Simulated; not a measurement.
Born–Oppenheimer molecular dynamics of CH3ClGeO2 (8 atoms, charge 0, multiplicity 1). It starts from a relaxed structure.

All numbers below come from RKS B3LYP-D4/def2-SVP.

- ensemble: NVT, Langevin thermostat
- time step: 0.5 fs
- steps asked: 500
- set temperature: 1000 K
- friction: 0.05 /fs
- temperature schedule: 125 steps to 1000 K, then 375 steps to 10 K
- seed: 649853

First frame:

```xyz
8
Properties=species:S:1:pos:R:3
Cl -1.086 2.232 0.157
C 0.215 0.959 0.396
O -0.296 -0.144 1.081
Ge -0.055 -1.176 -0.406
O 0.644 0.456 -0.833
H 1.010 1.481 0.950
H 0.991 -2.288 -0.241
H -1.331 -1.577 -1.159
```

(1) What does the run give?

(2) What happens to the structure?

(3) How do temperature and energy run in time?

Answers

(1) All steps were run.

```
steps done                                               : 500
time covered                                             : 250 fs
mean temperature over the second half                    : 364 K
spread of the potential energy over the second half      : 17.1 meV per atom
mean potential energy of the second half above the start : 44.8 meV per atom
```

The schedule's set-point averaged 340 K over the second half and the system 364 K. A run of 0.25 ps of so small a system gives no equilibrium averages.

(2) The same pairs are bonded in the first frame and the last. Pairs count as bonded within 1.25 times the sum of covalent radii (0.12 Å more for H–H). The details hang on the random start.

(3) 
```
time (fs)  T (K)  potential energy less start (eV)
      0.0    875                             0.000
      8.0    470                             0.322
     16.0    624                             0.875
     24.0    613                             0.920
     32.0    950                             0.693
     40.0    554                             0.841
     48.0    968                             0.697
     56.0    748                             0.761
     64.0    945                             0.806
     72.0   1133                             0.937
     80.0   1159                             0.672
     88.0    809                             1.081
     96.0   1047                             0.545
    104.0    750                             0.591
    112.0    550                             0.985
    120.0    829                             0.586
    128.0    790                             0.312
    136.0    431                             0.582
    144.0    550                             0.614
    152.0    676                             0.353
    160.0    438                             0.385
    168.0    401                             0.403
    176.0    461                             0.457
    184.0    217                             0.526
    192.0    231                             0.377
    200.0    360                             0.254
    208.0    198                             0.238
    216.0    347                             0.217
    224.0    242                             0.267
    232.0    109                             0.286
    240.0    192                             0.203
    248.0    173                             0.111
```

Run time: 31 min on 2 threads of Arm Neoverse N1 (shared host), peak memory 0.23 GiB.
